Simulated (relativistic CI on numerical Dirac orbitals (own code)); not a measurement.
Electric-dipole lines of Mc LXXVIII

Method of calculation: Dirac-Coulomb-Breit CI, KLI orbitals optimised for each configuration, model QED (radiative potential, 1s self-energy scaled to tabulated hydrogen-like ionisation energies up to Z = 110 and extrapolated), unscaled Slater integrals (own radial code, finite nucleus).

Configurations in the expansion (outside the closed core [Ar] 3d10): 4s²4p⁶4d², 4s²4p⁶4d4f, 4s²4p⁵4d³, 4s²4p⁵4d²4f, 4s4p⁶4d³, 4s4p⁶4d²4f, 4s²4p⁶4f5s, 4s²4p⁶4d5s, 4s²4p⁶4d5p, 4s²4p⁶4f², 4s²4p⁵4f³, 4s4p⁶4f³, 4s²4p⁶4f5p, 4s²4p⁵4f²5p, 4s4p⁶4f²5p. Double excitations out of closed p, d and f shells are left out; levels of such configurations are missing from the list, as are those of other unlisted configurations, and high levels can miss mixing partners.

| λ vac (nm) | Lower | Upper | A (s⁻¹) | log gf | S velocity/length |
| --- | --- | --- | --- | --- | --- |
| 2.0551 | 4s²4p⁶4d² ³F2 [1] | 4s²4p⁶4d4f ³G°3 [38] | 1.27e+13 | 0.75 | 0.91 |
| 2.0825 | 4s²4p⁶4d² ³F3 [3] | 4s²4p⁶4d4f ³F°3 [80] | 6.19e+12 | 0.45 | 0.88 |
| 2.0858 | 4s²4p⁶4d² ³F3 [3] | 4s²4p⁶4d4f ³G°4 [79] | 5.12e+12 | 0.48 | 0.92 |
| 2.0886 | 4s²4p⁶4d² ³P0 [2] | 4s²4p⁶4d4f ³D°1 [39] | 9.45e+12 | 0.27 | 0.90 |
| 2.0924 | 4s²4p⁶4d² ³P2 [4] | 4s²4p⁶4d4f ³D°2 [81] | 7.37e+12 | 0.38 | 0.89 |
| 2.0936 | 4s²4p⁶4d² ³P1 [6] | 4s²4p⁶4d4f ³P°1 [82] | 7.77e+12 | 0.19 | 0.89 |
| 2.1038 | 4s²4p⁶4d² ³P1 [6] | 4s²4p⁶4d4f ³D°2 [81] | 2.80e+12 | -0.03 | 0.89 |
| 2.1087 | 4s²4p⁶4d² ³P2 [4] | 4s²4p⁶4d4f ³F°3 [80] | 4.68e+12 | 0.34 | 0.89 |
| 2.1236 | 4s²4p⁶4d² ¹G4 [5] | 4s²4p⁶4d4f ³G°4 [79] | 5.72e+12 | 0.54 | 0.84 |
| 2.1316 | 4s²4p⁶4d² ³F2 [1] | 4s²4p⁶4d4f ³F°2 [37] | 8.10e+12 | 0.44 | 0.89 |
| 2.1350 | 4s²4p⁶4d² ¹G4 [5] | 4s²4p⁶4d4f ¹H°5 [78] | 7.01e+12 | 0.72 | 0.95 |
| 2.1525 | 4s²4p⁵4d³ ³P°1 [8] | 4s²4p⁵4d²4f ³D2 [115] | 4.52e+12 | 0.20 | 0.92 |
| 2.1550 | 4s²4p⁵4d³ ³F°3 [10] | 4s²4p⁵4d²4f ³F3 [117] | 3.85e+12 | 0.27 | 0.88 |
| 2.1560 | 4s²4p⁵4d³ ³H°6 [20] | 4s²4p⁵4d²4f ³I7 [195] | 5.45e+12 | 0.76 | 0.92 |
| 2.1569 | 4s²4p⁵4d³ ³F°3 [10] | 4s²4p⁵4d²4f ³G4 [116] | 5.27e+12 | 0.52 | 0.98 |
| 2.1594 | 4s²4p⁵4d³ ³D°2 [7] | 4s²4p⁵4d²4f ³F3 [109] | 4.19e+12 | 0.31 | 0.97 |
| 2.1674 | 4s²4p⁵4d³ ³G°5 [19] | 4s²4p⁵4d²4f ³I6 [193] | 4.13e+12 | 0.58 | 0.93 |
| 2.2068 | 4s²4p⁶4d² ³F4 [11] | 4s²4p⁵4d³ ³D°3 [122] | 6.71e+12 | 0.53 | 0.86 |
| 2.2166 | 4s²4p⁶4d² ¹G4 [5] | 4s²4p⁵4d³ ¹F°3 [77] | 6.78e+12 | 0.54 | 0.88 |
| 2.2176 | 4s²4p⁶4d² ³F3 [3] | 4s²4p⁵4d³ ³D°2 [75] | 6.00e+12 | 0.34 | 0.85 |
| 2.2263 | 4s²4p⁶4d² ³P2 [4] | 4s²4p⁵4d³ ³S°1 [76] | 5.40e+12 | 0.08 | 0.81 |
| 2.2411 | 4s²4p⁶4d² ³F2 [1] | 4s²4p⁵4d³ ³D°1 [36] | 5.43e+12 | 0.09 | 0.82 |
| 2.2419 | 4s²4p⁶4d² ³F3 [3] | 4s²4p⁵4d³ ³F°4 [74] | 1.33e+12 | -0.05 | 0.94 |
| 2.2421 | 4s²4p⁶4d² ³F4 [11] | 4s²4p⁵4d³ ³F°4 [120] | 7.49e+12 | 0.71 | 0.82 |
| 2.2856 | 4s²4p⁶4d² ¹G4 [5] | 4s²4p⁵4d³ ³F°4 [74] | 3.15e+12 | 0.35 | 0.75 |
| 2.2899 | 4s²4p⁶4d² ³F3 [3] | 4s²4p⁵4d³ ³F°3 [67] | 2.42e+12 | 0.13 | 0.78 |
| 2.3043 | 4s²4p⁶4d² ³P1 [6] | 4s²4p⁵4d³ ¹D°2 [72] | 2.74e+12 | 0.04 | 0.82 |
| 2.3072 | 4s²4p⁶4d² ¹D2 [12] | 4s²4p⁵4d³ ³P°2 [118] | 4.87e+12 | 0.29 | 0.88 |
| 2.3935 | 4s²4p⁶4d² ³F4 [11] | 4s²4p⁵4d³ ³G°5 [104] | 2.45e+12 | 0.36 | 0.87 |
| 2.7605 | 4s²4p⁶4d² ³F4 [11] | 4s²4p⁶4d4f ³G°5 [88] | 1.49e+12 | 0.27 | 1.08 |

Terms are leading LS components. Brackets give the number of a level in order of energy, since labels repeat. The list gives strong lines, with weight on those to low levels, among the lowest 200 of 1718 levels, so that lines to higher ones, which can be the strongest, are missing. Levels whose partners in the same complex of configurations lie outside the list can be far off, and so can their lines. Rates are taken at the computed energies, electric ones in the length gauge. A velocity-to-length ratio far from 1 marks an uncertain rate.

At this charge energies of transitions that change n are usually good to better than 1 %, and those within a shell (Δn = 0) to a few per cent.

LS names give the leading component of a level, which can be under half, so a name can repeat, a term be missing and a line seem to break the LS rules.

Time and hardware: the calculation behind this needed 1.4 s (wall time) on one thread of Arm Neoverse V1. The host was shared with other jobs, which can slow a run.
